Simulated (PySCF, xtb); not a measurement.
One start, two levels: PH5, start shape: square pyramidal.

```xyz
6

P     -0.0121    -0.0257    -0.0271
H      0.4203     0.8909     0.9378
H     -0.1743     0.7907    -1.1520
H     -1.4018     0.0195     0.1308
H     -0.0298    -1.2233     0.6966
H      1.1978    -0.4521    -0.5862
```
Charge 0, spin multiplicity 1.

With GFN2-xTB (xtb) the first stationary point (first-order saddle, 289i cm⁻¹; C4v, square pyramidal, probably held by the symmetry of the start) lies 2.53 kcal/mol below the start; after following the imaginary mode down by a further 1.50 kcal/mol, the intended bonds are there, in a shape that is trigonal bipyramidal; point group D3h.

**Question.** What does PBE0-D3(BJ)/def2-SVP, restricted, density fitting in PySCF 2.14.0 give from the same start?

**Answer.** The same connectivity: the first stationary point (first-order saddle, 203i cm⁻¹; C4v, square pyramidal, probably held by the symmetry of the start) lies 6.20 kcal/mol below the start; after following the imaginary mode down by a further 1.18 kcal/mol, the intended bonds are there, in a shape that is trigonal bipyramidal; point group D3h.
Distances (Å): P1–H2 1.439, P1–H3 1.439, P1–H4 1.495, P1–H5 1.439, P1–H6 1.495; angles (°): H2–P1–H3 120.0, H2–P1–H4 90.0, H2–P1–H5 120.0, H2–P1–H6 90.0, H3–P1–H4 90.0, H3–P1–H5 120.0, H3–P1–H6 90.0, H4–P1–H5 90.0, H4–P1–H6 180.0, H5–P1–H6 90.0. PBE0-D3(BJ): Another start of this set ends 37.3 kcal/mol lower at this level (H3P + H2, closest contact P···H 3.06 Å; Cs). Bonds are judged by distance (1.2 times the sum of covalent radii, 1.32 for bridging hydrogen, 1.5 where pieces are held stiffly; atoms across a flat four-ring of two O, N, S or halogen bridges, and doubly bridged s-block atoms, are not joined).
